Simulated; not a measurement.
Results of a calculation; reference values are marked as such.
All-electron atom: Ac+ in [Rn] 7s2. Code: a radial shooting solver on a logarithmic mesh with Libxc functionals. Model: scalar-relativistic Kohn-Sham, Slater X-alpha with alpha = 0.576, spin-polarised, spherical densities, finite nucleus; Fermi nuclear charge, rms radius 5.6697 fm.

Normalised radial functions P(r) = r R(r), r in bohr:

```
   r/bohr * 6s, o 6p, + 7s (the largest magnitude, 0.944, reaches the edge; | marks zero, & curves that meet)
 0.000662                             &*
0.0007768                             o&
0.0009116                             o+*
  0.00107                             o+*
 0.001255                             o+*
 0.001473                             o+*
 0.001715                             o+*
 0.002013                             o+*
 0.002362                             o+ *
 0.002772                             o+ *
 0.003253                             o+ *
 0.003817                             o+ *
 0.004479                             |& *
 0.005257                             |& *
 0.006169                             |& *
 0.007239                             |& *
 0.008495                             |& *
 0.009969                             |+o*
  0.01161                             |+&
  0.01362                             +* o
  0.01598                             &  o
  0.01876                            *+  o
  0.02201                           *+|   o
  0.02583                          * +|   o
  0.03031                        *  + |   o
  0.03557                        *  + |   o
  0.04174                        *  + |   o
  0.04898                         * + | o
  0.05748                           *+|o
  0.06746                            o&
  0.07916                          o  |+ *
  0.09216                        o    | +   *
   0.1081                       o     |  +   *
   0.1269                       o     | +    *
   0.1489                         o   |+  *
   0.1748                            *&
   0.2051                       *   + |   o
   0.2407                   *     +   |      o
   0.2824                   *     +   |       o
   0.3315                       *   + |      o
    0.389                             |&o
   0.4565                         o   |  +     *
   0.5357                   o         |    +        *
   0.6286                o            |    +        *
   0.7318                  o          |  +     *
   0.8588                       o   *+|
    1.008                *      +     |  o
    1.183      *              +       |           o
    1.388  *                  +       |                   o
    1.629   *                    +    |                       o
    1.911       *                     +                       o
    2.243              *              |     +             o
    2.632                   *         |           +  o
    3.089                        *    |         o     +
    3.625                           * |     o          +
    4.253                            *|  o            +
    4.952                             *o           +
    5.811                             *o       +
    6.819                             &     +
    8.002                             &  +
    9.391                             &+
    11.02                             &
    12.93                             &
```

6s: eigenvalue -44.817 eV, 5 radial nodes at r = 0.0163, 0.0667, 0.172, 0.380, 0.838 bohr, <r> = 1.61 bohr, 90 % of the charge inside 2.29 bohr. 6p: eigenvalue -24.562 eV, 4 radial nodes at r = 0.0623, 0.177, 0.413, 0.955 bohr, <r> = 1.99 bohr, 90 % of the charge inside 2.87 bohr. 7s: eigenvalue -7.984 eV, 6 radial nodes at r = 0.0163, 0.0667, 0.171, 0.378, 0.815, 1.90 bohr, <r> = 4.07 bohr, 90 % of the charge inside 5.84 bohr.

The run behind this took 0.3 s (wall time) on one thread (processor not recorded).
